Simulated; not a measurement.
Q: All-electron calculation, scalar-relativistic Kohn-Sham, LDA (Slater exchange, VWN5 correlation), spin-unpolarised, spherical densities, finite nucleus; Fermi nuclear charge, rms radius of each element as measured or else 0.836 A^(1/3) + 0.57 fm. Program: a radial shooting solver on a logarithmic mesh with Libxc functionals. Response by self-consistent Sternheimer equations with the Hartree and adiabatic LDA kernel, the relativistic mass of each level held fixed and spin-orbit coupling left out. For heavy and open-shell atoms this level of theory can miss by tens of per cent. Rank In, Sm+, Cu+, Gd, Rh, Cf (NIST ground configurations) by static dipole polarisability, largest first.

A: Gd 140.2, Cf 117.6, In 76.56, Sm+ 75.07, Rh 53.21, Cu+ 8.163 bohr^3.

Timing: 6 timed runs behind this took 0.4 to 5 s of wall time each (median 0.83 s), on one thread (processor not recorded).
